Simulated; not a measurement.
Kinetic energies: the exact non-interacting value of the Kohn-Sham orbitals and orbital-free approximations, as 100 (|E| - |E exact|)/|E exact|, negative where the magnitude is too small. Species: Rg [Rn] 5f14 6d10 7s1; No79+ [Ar] 3d5; Ne [Ne]; Pb3+ [Xe] 4f14 5d10 6s1; Sb [Kr] 4d10 5s2 5p3. All-electron calculation, non-relativistic Kohn-Sham, exchange-only PBE, spin-polarised, spherical densities, point nucleus. Program: a radial shooting solver on a logarithmic mesh with Libxc functionals. Every spin shell is full or empty, so the densities are truly spherical. Functionals are evaluated on that one density, not self-consistently.

functional            Rg    No79+       Ne     Pb3+       Sb
exact (hartree)  40074.2  25691.6  128.520  19521.0  6312.75
Thomas-Fermi       -4.14    -5.55    -8.59    -4.58    -5.26
von Weizsacker    -68.31   -57.48   -29.74   -64.89   -58.72
TF + vW           +27.55   +36.97   +61.68   +30.54   +36.03
TF + vW/9          -0.62    -0.82    -0.78    -0.67    -0.67
TF + vW/5          +2.20    +2.96    +5.46    +2.45    +3.00
LC94               +0.04    -0.11    -0.21    +0.03    +0.07
APBEK              +0.05    -0.07    -0.06    +0.05    +0.13
revAPBEK           +0.17    +0.12    +0.41    +0.19    +0.30
Pearson            -0.74    -1.19    -2.57    -0.83    -0.91
LKT               +14.08   +19.79   +36.52   +15.77   +19.04
PG1               +10.94   +15.66   +29.99   +12.29   +14.95
DePristo-Kress     -0.20    -0.24    -0.45    -0.19    -0.09
Ernzerhof          -0.45    -0.43    +0.11    -0.47    -0.40

Timing: 5 timed runs behind this took 0.09 to 0.32 s of wall time each (median 0.18 s), on one thread (processor not recorded).
